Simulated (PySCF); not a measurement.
**One molecule, many functionals**

Compound: C3H8SSi.
Structure used (PBE0-D3(BJ)/def2-SVP), in Å, numbered top down from 1:
```xyz
13
C3H8SSi angstrom
C     -1.1526    1.5302    0.5694
C     -1.1736    0.3060    0.0311
C     -0.4203   -0.8750    0.5429
Si     1.1936   -1.1139   -0.4222
S      2.4604    0.5950   -0.1474
H     -0.5970    1.7418    1.4889
H     -1.7038    2.3582    0.1168
H     -1.7452    0.1500   -0.8928
H     -1.0098   -1.8023    0.4411
H     -0.1533   -0.7571    1.6055
H      1.9695   -2.2789    0.0949
H      0.8697   -1.3432   -1.8641
H      1.4679    1.4654   -0.4501
```

Linear-response calculations in the def2-SVPD basis (PySCF; singlets by full response, triplets Tamm–Dancoff, core orbitals frozen in the response; HF means time-dependent Hartree–Fock). 'Strongest' is the level of largest summed f among the singlets computed (10 roots, of which the last may lack a degenerate partner); it can jump between rows when another state enters that window. S1 is the lowest singlet of each run and needn't be the same state throughout; f(S1) is that of one state. Isolated species at its PBE0-D3(BJ)/def2-SVP geometry (one conformer only).

| functional | kind | S1 (eV) | f(S1) | strongest (eV) | T1 (eV) | HOMO (eV) | gap (eV) | ionisation energy, ΔSCF (eV) |
| --- | --- | --- | --- | --- | --- | --- | --- | --- |
| LDA | LDA | 4.83 | 0.012 | 6.55 | 4.43 | -6.18 | 4.73 | 9.49 |
| PBE | GGA | 4.97 | 0.012 | 6.29 | 4.24 | -6.08 | 4.86 | 9.33 |
| B3LYP | global hybrid, 20% exact exchange | 5.77 | 0.027 | 6.64 | 4.23 | -7.00 | 6.52 | 9.00 |
| PBE0 | global hybrid, 25% exact exchange | 6.00 | 0.036 | 6.80 | 4.16 | -7.23 | 6.97 | 9.05 |
| BHandHLYP | global hybrid, 50% exact exchange | 6.41 | 0.003 | 6.72 | 4.10 | -8.22 | 8.92 | 9.19 |
| CAM-B3LYP | range-separated hybrid | 6.26 | 0.008 | 6.58 | 4.20 | -8.52 | 9.29 | 9.29 |
| wB97X-D | range-separated hybrid | 6.36 | 0.002 | 6.62 | 4.33 | -9.05 | 10.56 | 9.27 |
| LC-wPBE | range-separated hybrid | 6.52 | 0.001 | 6.93 | 4.08 | -9.88 | 11.77 | 9.63 |
| HF | Hartree–Fock | 6.78 | 0.002 | 7.01 | 3.60 | -9.71 | 12.14 | not settled |

S1 runs from 4.83 eV (LDA) to 6.78 eV (HF), a spread of 1.94 eV, while the orbital gap spreads over 7.4 eV. Along PBE (0%), B3LYP (20%), PBE0 (25%), BHandHLYP (50%), HF (100%) S1 rises with the share of exact exchange. −ε(HOMO) comes closest to its own ΔSCF ionisation energy with wB97X-D (-0.21 eV) and misses most with LDA (-3.31 eV). 'Not settled' means that the ion's SCF failed to converge or may have ended in another state than the lowest.

Time and hardware: 9 timed runs behind this (inputs of 13 atoms) took 27 s to 2.5 min of wall time each (median 1.7 min), on one thread of Arm Neoverse N1. Among them: TDDFT HF/def2-SVPD, 27 s; TDDFT B3LYP/def2-SVPD, 96 s; TDDFT LDA/def2-SVPD, 99 s; TDDFT wB97X-D/def2-SVPD, 1.9 min; TDDFT CAM-B3LYP/def2-SVPD, 2.3 min; TDDFT LC-wPBE/def2-SVPD, 2.5 min. This isn't a like-for-like benchmark. The hosts were shared with other jobs.
